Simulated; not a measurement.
Reaction (homolysis of the Ge–Si bond): `CO[SiH2][GeH3]` → `[GeH3]`• + `CO[SiH2]`•

Program: an electronic-structure code. Geometries: PBE0-D4/def2-TZVP. ΔE: electronic, gas phase. CCSD(T)/CBS adds triple-zeta CCSD(T) − MP2 to the extrapolated MP2 energy (def2 sets, frozen cores). Functionals use def2-TZVPP. Open shells (•) are unrestricted, without spin–orbit coupling. For Ge outer-core shells are correlated without core-valence functions, which leaves a few kJ/mol of doubt a bond. Scalar relativity is left out up to krypton. Each species was taken in one conformer, which may not be the lowest.

```
             level  ΔE (kJ/mol)
           BLYP-D4        293.6
CCSD(T)/def2-TZVPP        314.2
```

Problem. What does CCSD(T)/CBS give? (Best estimate.)

Solution. Computed: +326.3 kJ/mol. The listed levels differ from it by -32.7, -12.1 kJ/mol.

Problem. What do rigid-rotor, harmonic-oscillator terms from PBE0-D4/def2-TZVP frequencies (298.15 K, 1 bar) make of the CCSD(T)/CBS value? (Estimate.)

Solution. The calculation gave: ΔZPE = -13.5 kJ/mol, ΔH = +315.7 kJ/mol, ΔS = 155 J/(mol·K), ΔG = +269.5 kJ/mol. Open shells count their whole term as degenerate.

Largest T1 diagnostic among the species: 0.015.

Leaving LDA and LC-ωPBE aside and taking each functional with its dispersion term where it has one, the values, not all of them listed here, spread over 30.0 kJ/mol, from BLYP-D4 to ωB97X-V. LDA lies +47.9 kJ/mol from PBE without D4, its usual overbinding. In def2-TZVPP, CCSD(T) changes the Hartree–Fock value by +90.0 kJ/mol (the triples alone add +6.2 kJ/mol) and MP2 changes it by +92.6 kJ/mol; breaking electron pairs costs correlation energy, which Hartree–Fock lacks. At CCSD(T), def2-SVP lies −29.9 kJ/mol from the extrapolated value and def2-TZVPP −12.1 kJ/mol: correlation converges slowly with the basis, and small sets miss more of it in the bonded molecule than in its fragments.

CCSD(T)/CBS has its own doubt, a few kJ/mol and more with outer-core shells, so smaller differences from it don't rank the levels.

Wall times of runs on species here (4 to 12 atoms): BLYP-D4/def2-TZVPP single point (3 runs), 0.6 to 2.8 s each on 2 to 4 threads; LC-wPBE/def2-TZVPP single point, 3 s on 4 threads; CCSD(T)/def2-SVP single point (3 runs), 0.75 to 8.5 s each on 2 to 4 threads; wB97X-V/def2-TZVPP single point (3 runs), 2 to 11 s each on 2 to 4 threads; PBE0-D4/def2-TZVP vibrational analysis (3 runs), 6.5 s to 2.8 min each on 2 to 4 threads; CCSD(T)/def2-TZVPP single point (3 runs), 2.8 s to 3.8 min each on 2 to 4 threads. The processor was Arm Neoverse V1 (where recorded). Some hosts were shared, and the program was a development build.
